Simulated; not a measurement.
Consider the redistribution: `NC([SiH3])N[SiH3]` + `C#C[SiH2]CC` → `C#C[SiH2]C[SiH3]` + `CNC(N)[SiH3]`.

Gas-phase electronic energies from the program, PBE0-D4/def2-TZVP geometries. CBS: MP2 limit from def2 TZ/QZ plus the TZ coupled-cluster correction, frozen cores. DFT in def2-TZVPP. Each species was taken in one conformer, which may not be the lowest.

`NC([SiH3])N[SiH3]`:

Cartesian coordinates in Å:
```
N 1.669 0.490 1.179
C 0.828 0.254 0.007
Si -0.552 1.571 -0.117
N 0.347 -1.103 0.076
Si -1.056 -1.751 -0.675
H 2.173 1.365 1.103
H 1.109 0.516 2.024
H 1.485 0.409 -0.865
H 0.155 2.880 -0.174
H -1.419 1.454 -1.323
H -1.390 1.526 1.111
H 1.104 -1.741 0.287
H -2.249 -0.983 -0.230
H -1.150 -3.167 -0.236
H -1.055 -1.720 -2.168
```

`C#C[SiH2]CC`:

```xyz
13

C     0.334    2.873   -0.321
C     0.296    1.847    0.314
Si    0.243    0.269    1.238
C     0.394   -1.169    0.050
C    -0.712   -1.214   -1.000
H     0.368    3.783   -0.876
H     1.353    0.270    2.226
H    -1.051    0.214    1.969
H     0.401   -2.090    0.645
H     1.377   -1.107   -0.428
H    -1.698   -1.306   -0.537
H    -0.719   -0.305   -1.606
H    -0.586   -2.063   -1.676
```

`C#C[SiH2]C[SiH3]`:

```xyz
13

C     0.159    2.545    2.441
C     0.335    1.527    1.817
Si    0.580   -0.004    0.850
C    -0.474    0.018   -0.690
Si   -0.314   -1.507   -1.765
H     0.006    3.442    2.996
H     2.018   -0.104    0.494
H     0.218   -1.160    1.710
H    -1.521    0.136   -0.392
H    -0.207    0.900   -1.281
H    -1.187   -1.403   -2.964
H     1.093   -1.672   -2.218
H    -0.706   -2.720   -0.998
```

`CNC(N)[SiH3]`:

Z-matrix (Å, degrees):
```
C
N 1 1.448
H 1 1.091 2 109.5
H 1 1.101 2 114.7 3 121.6
H 1 1.094 2 109.2 3 -117.5
C 2 1.462 1 114.6 3 -178.7
H 2 1.014 1 110.4 3 -53.0
Si 6 1.908 2 115.2 1 77.9
N 6 1.444 2 113.8 1 -158.5
H 6 1.097 2 105.8 1 -40.7
H 8 1.489 6 110.9 2 -42.8
H 8 1.492 6 107.0 2 74.7
H 8 1.486 6 112.8 2 -165.1
H 9 1.013 6 111.2 2 -68.4
H 9 1.015 6 110.0 2 50.2
```

```csv
level,ΔE (kJ/mol)
B2PLYP,54.9
CCSD/def2-TZVPP,54.4
MP2/CBS(def2),58.8
CCSD/CBS(def2),56.3
```

What does CCSD(T)/CBS give? (An estimate is asked.)

Computed: +55.4 kJ/mol. The listed levels differ from it by -0.5, -1.0, 3.4, 0.9 kJ/mol.

Largest T1 diagnostic among the species: 0.012.

The D4 term adds +3.5 kJ/mol with B3LYP and +1.9 kJ/mol with PBE0; it sums over pairs of atoms, weighted by their polarisabilities, and B3LYP, whose exchange is more repulsive, gets the larger term.

B3LYP here is the variant with VWN-RPA as its local correlation; programs differ in this.

CCSD(T)/CBS has its own doubt, a few kJ/mol and more with outer-core shells, so smaller differences from it don't rank the levels.

Wall-clock times of runs on species here (13 to 15 atoms): PBE0-D4/def2-TZVPP single point (4 runs), 3.1 to 8 s each on 2 to 4 threads, plus one NVIDIA H100 GPU for one of the runs; PBE0-D4/def2-TZVP relaxation (4 runs), 21 to 40 s each on 2 to 4 threads, plus one NVIDIA H100 GPU for one of the runs; CCSD(T)/def2-TZVPP single point (4 runs), 10 s to 17 min each on 2 to 4 threads, plus one NVIDIA H100 GPU for one of the runs. They ran on various AMD EPYC and Arm Neoverse processors. The hosts and some GPUs were shared with other jobs. The program was a development build.
